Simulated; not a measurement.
Results of a calculation; reference values are marked as such.
Species: Cf11+. Configuration: [Hg] 5f5 6p2.

Code: a radial shooting solver on a logarithmic mesh with Libxc functionals. Model: scalar-relativistic Kohn-Sham, PBE, spin-polarised, spherical densities, finite nucleus; open shells are filled with parallel spins first (spin-orbit coupling, left out, can overturn this in heavy ions); Fermi nuclear charge, rms radius 5.84 fm (estimated from 0.836 A^(1/3) + 0.57 fm).

Energy parts (Ry):
part                        energy
total                  -65761.3874
kinetic                 79506.0796
electron-nucleus      -167274.4794
Hartree                 23052.9386
exchange-correlation    -1045.9261

Orbitals (lengths in bohr, moments of r in powers of bohr; r(max) is where P^2 peaks; r(90%) holds 90 % of the orbital's charge):
| orbital | occ. | eigenvalue (Ry) | <r^4> | <r^2> | r(90%) | r(max) |
|---|---|---|---|---|---|---|
| 1s up | 1 | -9971.837 | 1.389e-07 | 0.0002180 | 0.0231 | 0.007212 |
| 1s down | 1 | -9971.826 | 1.389e-07 | 0.0002180 | 0.0231 | 0.007212 |
| 2s up | 1 | -1922.384 | 0.00001841 | 0.003227 | 0.0815 | 0.04370 |
| 2s down | 1 | -1922.376 | 0.00001841 | 0.003227 | 0.0815 | 0.04370 |
| 2p up | 3 | -1562.261 | 0.00001794 | 0.002992 | 0.0809 | 0.03806 |
| 2p down | 3 | -1562.251 | 0.00001794 | 0.002991 | 0.0809 | 0.03806 |
| 3s up | 1 | -505.3714 | 0.0006470 | 0.02069 | 0.198 | 0.1242 |
| 3s down | 1 | -505.2978 | 0.0006469 | 0.02069 | 0.198 | 0.1242 |
| 3p up | 3 | -406.8362 | 0.0008121 | 0.02278 | 0.210 | 0.1286 |
| 3p down | 3 | -406.7579 | 0.0008119 | 0.02278 | 0.210 | 0.1286 |
| 3d up | 5 | -329.3636 | 0.0006329 | 0.01908 | 0.198 | 0.1055 |
| 3d down | 5 | -329.3007 | 0.0006327 | 0.01908 | 0.198 | 0.1055 |
| 4s up | 1 | -143.4504 | 0.01263 | 0.09411 | 0.413 | 0.2757 |
| 4s down | 1 | -143.3984 | 0.01263 | 0.09412 | 0.413 | 0.2757 |
| 4p up | 3 | -111.3164 | 0.01813 | 0.1118 | 0.452 | 0.2977 |
| 4p down | 3 | -111.2711 | 0.01811 | 0.1117 | 0.452 | 0.2977 |
| 4d up | 5 | -81.81614 | 0.02234 | 0.1210 | 0.479 | 0.3001 |
| 4d down | 5 | -81.76532 | 0.02229 | 0.1209 | 0.478 | 0.3002 |
| 4f up | 7 | -51.63607 | 0.02318 | 0.1155 | 0.484 | 0.2574 |
| 4f down | 7 | -51.56076 | 0.02308 | 0.1154 | 0.484 | 0.2575 |
| 5s up | 1 | -43.11322 | 0.2065 | 0.3854 | 0.827 | 0.5630 |
| 5s down | 1 | -42.88143 | 0.2044 | 0.3836 | 0.824 | 0.5622 |
| 5p up | 3 | -32.80913 | 0.3389 | 0.4905 | 0.937 | 0.6279 |
| 5p down | 3 | -32.52158 | 0.3344 | 0.4874 | 0.934 | 0.6268 |
| 5d up | 5 | -22.66606 | 0.6034 | 0.6431 | 1.09 | 0.6983 |
| 5d down | 5 | -22.32431 | 0.5929 | 0.6373 | 1.08 | 0.6961 |
| 6s up | 1 | -16.24357 | 3.139 | 1.521 | 1.63 | 1.127 |
| 6s down | 1 | -15.80104 | 3.194 | 1.531 | 1.64 | 1.126 |
| 6p up | 2 | -13.08516 | 5.460 | 2.004 | 1.87 | 1.293 |
| 5f up | 5 | -13.02227 | 1.625 | 1.016 | 1.40 | 0.8205 |
| 6p down | 0 | -12.67864 | 5.670 | 2.040 | 1.89 | 1.297 |
| 5f down | 0 | -12.61989 | 1.622 | 1.010 | 1.40 | 0.8145 |

The highest occupied level is 5f up at -177.18 eV. The density falls to 0.001 e/bohr^3 at r = 2.54 bohr. Summed over all electrons, <r^2> = 26.32 bohr^2, which gives a Langevin (diamagnetic) susceptibility term of -20.8 x 10^-6 cm^3/mol. The electron density at the nucleus is 1.149e+07 e/bohr^3 (large components only). Spin moment in Bohr magnetons: 7. For comparison, the ionisation energy in NIST's Atomic Spectra Database is 201 eV (theoretical). In exact Kohn-Sham theory the highest level is minus the ionisation energy, but local and semilocal functionals leave it too shallow, through self-interaction and a potential that decays too fast; potentials with the right tail come closer. The spin density at the nucleus is -86.62 e/bohr^3 (1s -7.83, 2s -1.29, 3s -26.73, 4s 29.14, 5s -96.95, 6s 17.04).

Timing: the calculation behind this needed 0.32 s on one thread (processor not recorded).
